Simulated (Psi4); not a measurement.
Internal rotation in SMILES N#C[SiH2][SiH2]C#N. Scanned: dihedral C2–Si3–Si4–C5; all other coordinates were relaxed at B3LYP-D3(BJ)/def2-SVP. Points at φ and −φ are mirror images. Heavy atoms are numbered in the order of the SMILES N#C[SiH2][SiH2]C#N, hydrogens after them in the order of the atoms that carry them; the mirror image has the same energies with the sign of each dihedral reversed.

- PBE/def2-TZVP // B3LYP-D3(BJ)/def2-SVP (Psi4)
- PBE-D3(BJ)/def2-TZVP // B3LYP-D3(BJ)/def2-SVP (Psi4)
- B3LYP-D3(BJ)/def2-TZVP // B3LYP-D3(BJ)/def2-SVP (Psi4)
- MP2/cc-pVTZ = DF-MP2 (frozen core)/cc-pVTZ // B3LYP-D3(BJ)/def2-SVP (Psi4 1.11)

Energies relative to the lowest point of each profile, in kJ/mol; the last columns give the difference from MP2:

| φ / ° | PBE/def2-TZVP | PBE-D3(BJ)/def2-TZVP | B3LYP-D3(BJ)/def2-TZVP | MP2/cc-pVTZ | PBE/def2-TZVP − MP2/cc-pVTZ | PBE-D3(BJ)/def2-TZVP − MP2/cc-pVTZ | B3LYP-D3(BJ)/def2-TZVP − MP2/cc-pVTZ |
|---|---|---|---|---|---|---|---|
| -150 | 2.18 | 2.17 | 2.24 | 2.34 | -0.16 | -0.17 | -0.10 |
| -120 | 4.68 | 4.68 | 4.88 | 4.99 | -0.31 | -0.31 | -0.11 |
| -90 | 3.44 | 3.32 | 3.44 | 3.28 | 0.16 | 0.03 | 0.16 |
| -60 | 3.00 | 2.58 | 2.62 | 1.98 | 1.02 | 0.59 | 0.64 |
| -30 | 6.60 | 5.96 | 6.20 | 5.28 | 1.32 | 0.68 | 0.92 |
| 0 | 9.26 | 8.58 | 8.98 | 8.04 | 1.22 | 0.54 | 0.94 |
| 30 | 6.60 | 5.96 | 6.20 | 5.28 | 1.32 | 0.68 | 0.92 |
| 60 | 3.00 | 2.58 | 2.62 | 1.98 | 1.02 | 0.59 | 0.64 |
| 90 | 3.44 | 3.32 | 3.44 | 3.28 | 0.16 | 0.03 | 0.16 |
| 120 | 4.68 | 4.68 | 4.88 | 4.99 | -0.31 | -0.31 | -0.11 |
| 150 | 2.18 | 2.17 | 2.24 | 2.34 | -0.16 | -0.17 | -0.10 |
| 180 | 0.00 | 0.00 | 0.00 | 0.00 | 0.00 | 0.00 | 0.00 |

PBE/def2-TZVP is furthest from MP2/cc-pVTZ at -30 (1.32 kJ/mol, above); its mean absolute difference over the points is 0.60 kJ/mol.

PBE-D3(BJ)/def2-TZVP is furthest from MP2/cc-pVTZ at -30 (0.68 kJ/mol, above); its mean absolute difference over the points is 0.34 kJ/mol.

B3LYP-D3(BJ)/def2-TZVP is furthest from MP2/cc-pVTZ at 0 (0.94 kJ/mol, above); its mean absolute difference over the points is 0.40 kJ/mol.
